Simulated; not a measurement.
Mc, configuration [Rn] 5f14 6d10 7s1.5 7p3.5 (fractional occupations, a model configuration). Calculated with a radial shooting solver on a logarithmic mesh with Libxc functionals: scalar-relativistic Kohn-Sham, r2SCAN, spin-unpolarised, spherical densities, finite nucleus; meta-GGA in the generalised Kohn-Sham scheme; Fermi nuclear charge, rms radius 6.1 fm (estimated from 0.836 A^(1/3) + 0.57 fm). Some entries of the table are withheld. Estimate them.

orbital,occ.,eigenvalue (hartree),<1/r> (bohr^-1)
1s,2,-7609.233,201.3
2s,2,(1),47.51
2p,6,-1156.919,32.57
3s,2,(2),16.78
3p,6,(3),12.77
3d,10,-251.1637,11.41
4s,2,-123.7265,7.300
4p,6,-87.94296,5.832
4d,10,-63.72717,5.194
4f,14,(4),4.817
5s,2,-33.19863,3.449
5p,6,-21.29631,2.789
5d,10,-12.36152,2.392
6s,2,-6.61407,(5)
5f,14,(6),1.973
6p,6,-3.27130,1.226
6d,10,-0.86228,0.8861
7s,1.5,-0.72735,0.6313
7p,3.5,-0.17416,0.3942

Answer. 
(1) 2s eigenvalue (hartree): -1572.370
(2) 3s eigenvalue (hartree): -425.2338
(3) 3p eigenvalue (hartree): -314.6414
(4) 4f eigenvalue (hartree): -41.79477
(5) 6s <1/r> (bohr^-1): 1.601
(6) 5f eigenvalue (hartree): -4.22123

The calculation behind this took 0.2 s (wall time) on one thread (processor not recorded).
